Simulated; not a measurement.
Born–Oppenheimer molecular dynamics of C4H12FGa (18 atoms, charge 0, multiplicity 1). It starts at the highest image of a converged band. Of that band: A structure lower than the last end lies on the path between it and the top, so the climb from that side starts below the end, which may itself be a saddle point or a shallow side well. Neighbouring images differ by up to 1.3 eV, so the band resolves the path poorly. A vibrational analysis at the climbing image gives one clearly imaginary mode, 574i cm⁻¹: a first-order saddle point.

All numbers below come from RKS PBE/def2-SVP.

```json
{
  "ensemble": "NVE (velocity Verlet)",
  "time step": "0.5 fs",
  "steps asked": "200",
  "starting velocities drawn for": "300 K",
  "seed": "5553"
}
```

Frames 0.5 fs apart, positions in Å.

Velocities at 50 fs (Å/ps):

```
Ga 0.99 -5.65 -2.20
C -0.44 14.09 20.43
H -3.70 1.78 22.06
H 18.00 29.79 -2.22
H 2.95 -7.09 20.34
C 0.04 1.92 1.57
H 9.03 9.55 3.51
H -8.98 6.83 1.02
C -4.03 1.90 -0.96
H 2.80 1.57 -2.64
H -0.11 -10.32 2.10
H 2.47 -5.94 -5.37
C 1.57 -1.76 1.77
H -1.39 30.48 -3.76
H 22.24 -20.32 4.53
H -3.94 10.26 -1.43
F -3.89 8.48 -12.14
H -0.32 -7.78 70.95
```

```xyz
18
Properties=species:S:1:pos:R:3 time_fs=50 energy_less_start_eV=-0.663 T=621
Ga -0.027 -0.268 -0.130
C -0.012 0.499 2.312
H -0.972 0.841 2.740
H 0.845 1.034 2.777
H 0.050 1.043 1.343
C 1.680 0.406 -0.811
H 1.692 -0.277 -1.696
H 1.557 1.423 -1.246
C 2.973 0.305 -0.014
H 3.850 0.427 -0.685
H 3.035 1.050 0.798
H 3.106 -0.702 0.443
C -1.799 -0.382 -0.980
H -2.731 -0.457 -0.326
H -2.078 0.304 -1.803
H -1.704 -1.374 -1.510
F 0.086 -1.912 0.783
H -0.021 -0.599 2.288
18
Properties=species:S:1:pos:R:3 time_fs=50.5 energy_less_start_eV=-0.667 T=623
Ga -0.026 -0.271 -0.131
C -0.012 0.506 2.323
H -0.974 0.842 2.751
H 0.854 1.048 2.776
H 0.051 1.039 1.353
C 1.680 0.407 -0.810
H 1.697 -0.273 -1.694
H 1.552 1.426 -1.245
C 2.970 0.306 -0.014
H 3.852 0.428 -0.686
H 3.035 1.045 0.800
H 3.107 -0.705 0.441
C -1.798 -0.383 -0.979
H -2.731 -0.442 -0.328
H -2.067 0.295 -1.801
H -1.706 -1.369 -1.510
F 0.084 -1.907 0.777
H -0.020 -0.603 2.323
18
Properties=species:S:1:pos:R:3 time_fs=51 energy_less_start_eV=-0.665 T=622
Ga -0.026 -0.274 -0.133
C -0.012 0.513 2.333
H -0.975 0.844 2.763
H 0.863 1.060 2.777
H 0.052 1.035 1.362
C 1.680 0.408 -0.809
H 1.703 -0.268 -1.693
H 1.548 1.429 -1.245
C 2.969 0.307 -0.015
H 3.853 0.430 -0.687
H 3.035 1.041 0.801
H 3.108 -0.707 0.438
C -1.798 -0.384 -0.978
H -2.728 -0.426 -0.331
H -2.055 0.286 -1.799
H -1.709 -1.363 -1.510
F 0.082 -1.903 0.771
H -0.018 -0.606 2.358
18
Properties=species:S:1:pos:R:3 time_fs=51.5 energy_less_start_eV=-0.659 T=619
Ga -0.025 -0.277 -0.134
C -0.013 0.521 2.344
H -0.977 0.846 2.775
H 0.870 1.071 2.779
H 0.052 1.031 1.369
C 1.680 0.409 -0.809
H 1.709 -0.263 -1.692
H 1.543 1.432 -1.244
C 2.967 0.308 -0.015
H 3.854 0.432 -0.687
H 3.036 1.037 0.803
H 3.108 -0.709 0.435
C -1.798 -0.386 -0.977
H -2.723 -0.412 -0.334
H -2.042 0.280 -1.797
H -1.711 -1.357 -1.508
F 0.080 -1.899 0.765
H -0.015 -0.609 2.392
18
Properties=species:S:1:pos:R:3 time_fs=52 energy_less_start_eV=-0.655 T=618
Ga -0.025 -0.280 -0.135
C -0.013 0.529 2.355
H -0.978 0.849 2.788
H 0.876 1.079 2.782
H 0.051 1.026 1.374
C 1.680 0.411 -0.808
H 1.716 -0.258 -1.692
H 1.538 1.434 -1.242
C 2.965 0.308 -0.016
H 3.855 0.435 -0.687
H 3.036 1.033 0.805
H 3.108 -0.710 0.432
C -1.797 -0.387 -0.976
H -2.716 -0.397 -0.338
H -2.030 0.276 -1.797
H -1.714 -1.353 -1.506
F 0.078 -1.894 0.759
H -0.011 -0.609 2.425
18
Properties=species:S:1:pos:R:3 time_fs=52.5 energy_less_start_eV=-0.658 T=619
Ga -0.025 -0.283 -0.136
C -0.013 0.536 2.366
H -0.979 0.852 2.801
H 0.881 1.086 2.786
H 0.050 1.022 1.377
C 1.680 0.412 -0.808
H 1.723 -0.253 -1.692
H 1.533 1.436 -1.240
C 2.963 0.308 -0.017
H 3.855 0.438 -0.686
H 3.036 1.031 0.808
H 3.107 -0.710 0.430
C -1.797 -0.388 -0.975
H -2.709 -0.383 -0.341
H -2.017 0.274 -1.798
H -1.717 -1.349 -1.504
F 0.076 -1.889 0.752
H -0.005 -0.606 2.456
18
Properties=species:S:1:pos:R:3 time_fs=53 energy_less_start_eV=-0.670 T=625
Ga -0.024 -0.286 -0.137
C -0.013 0.544 2.377
H -0.980 0.857 2.815
H 0.885 1.091 2.791
H 0.047 1.016 1.379
C 1.680 0.413 -0.807
H 1.731 -0.249 -1.693
H 1.528 1.437 -1.238
C 2.962 0.308 -0.017
H 3.855 0.441 -0.684
H 3.036 1.029 0.812
H 3.107 -0.709 0.427
C -1.797 -0.389 -0.974
H -2.700 -0.370 -0.344
H -2.005 0.275 -1.801
H -1.720 -1.347 -1.500
F 0.074 -1.885 0.746
H 0.002 -0.601 2.486
18
Properties=species:S:1:pos:R:3 time_fs=53.5 energy_less_start_eV=-0.691 T=635
Ga -0.024 -0.289 -0.138
C -0.014 0.551 2.388
H -0.980 0.862 2.829
H 0.886 1.095 2.797
H 0.044 1.010 1.379
C 1.679 0.415 -0.807
H 1.740 -0.245 -1.695
H 1.523 1.437 -1.236
C 2.961 0.308 -0.018
H 3.854 0.445 -0.682
H 3.036 1.027 0.815
H 3.105 -0.708 0.424
C -1.798 -0.390 -0.973
H -2.692 -0.357 -0.346
H -1.992 0.279 -1.805
H -1.724 -1.347 -1.497
F 0.073 -1.880 0.740
H 0.010 -0.592 2.515
18
Properties=species:S:1:pos:R:3 time_fs=54 energy_less_start_eV=-0.718 T=648
Ga -0.023 -0.292 -0.139
C -0.014 0.559 2.400
H -0.980 0.868 2.843
H 0.887 1.097 2.805
H 0.040 1.004 1.379
C 1.679 0.416 -0.807
H 1.748 -0.241 -1.698
H 1.518 1.437 -1.233
C 2.960 0.308 -0.019
H 3.853 0.450 -0.679
H 3.037 1.026 0.819
H 3.103 -0.707 0.421
C -1.798 -0.391 -0.972
H -2.683 -0.345 -0.347
H -1.979 0.285 -1.810
H -1.728 -1.349 -1.493
F 0.071 -1.876 0.733
H 0.019 -0.580 2.542
18
Properties=species:S:1:pos:R:3 time_fs=54.5 energy_less_start_eV=-0.748 T=662
Ga -0.023 -0.295 -0.140
C -0.014 0.566 2.412
H -0.980 0.875 2.857
H 0.886 1.098 2.813
H 0.036 0.997 1.378
C 1.679 0.418 -0.807
H 1.757 -0.237 -1.701
H 1.514 1.437 -1.230
C 2.959 0.308 -0.019
H 3.852 0.455 -0.676
H 3.037 1.026 0.823
H 3.101 -0.705 0.417
C -1.797 -0.393 -0.971
H -2.676 -0.333 -0.346
H -1.966 0.292 -1.816
H -1.732 -1.353 -1.490
F 0.069 -1.871 0.727
H 0.030 -0.565 2.567
18
Properties=species:S:1:pos:R:3 time_fs=55 energy_less_start_eV=-0.777 T=676
Ga -0.022 -0.298 -0.141
C -0.014 0.573 2.424
H -0.979 0.884 2.872
H 0.884 1.098 2.823
H 0.030 0.988 1.377
C 1.678 0.420 -0.807
H 1.766 -0.234 -1.705
H 1.509 1.436 -1.226
C 2.958 0.307 -0.020
H 3.849 0.460 -0.672
H 3.037 1.025 0.827
H 3.098 -0.703 0.414
C -1.797 -0.393 -0.971
H -2.671 -0.322 -0.344
H -1.952 0.301 -1.822
H -1.737 -1.358 -1.485
F 0.067 -1.866 0.721
H 0.041 -0.547 2.590
18
Properties=species:S:1:pos:R:3 time_fs=55.5 energy_less_start_eV=-0.801 T=688
Ga -0.022 -0.302 -0.142
C -0.014 0.581 2.436
H -0.977 0.893 2.887
H 0.881 1.098 2.834
H 0.024 0.979 1.376
C 1.677 0.421 -0.807
H 1.774 -0.230 -1.709
H 1.505 1.436 -1.222
C 2.957 0.307 -0.021
H 3.847 0.466 -0.668
H 3.036 1.024 0.831
H 3.096 -0.701 0.412
C -1.797 -0.394 -0.970
H -2.667 -0.311 -0.340
H -1.939 0.311 -1.828
H -1.742 -1.365 -1.481
F 0.066 -1.862 0.714
H 0.052 -0.527 2.611
```

Of the whole run (100 fs, mean temperature of the second half 686 K): The conserved energy stayed within 0.12 meV per atom of its start (net change 0.086 meV per atom), so the integration is sound. The kinetic energy rose, since the run started high on the potential surface and went downhill. It ends in pieces (C3H8FGa + CH4), so much of that is their flight and rotation, not heat. A run of 0.1 ps of so small a system gives no equilibrium averages. The orbitals stay closed-shell, which can raise the energy where a bond breaks towards radicals; this wasn't checked here.

The run took 7.7 min on 4 threads of Arm Neoverse V2, on a shared host, peak memory 0.24 GiB.
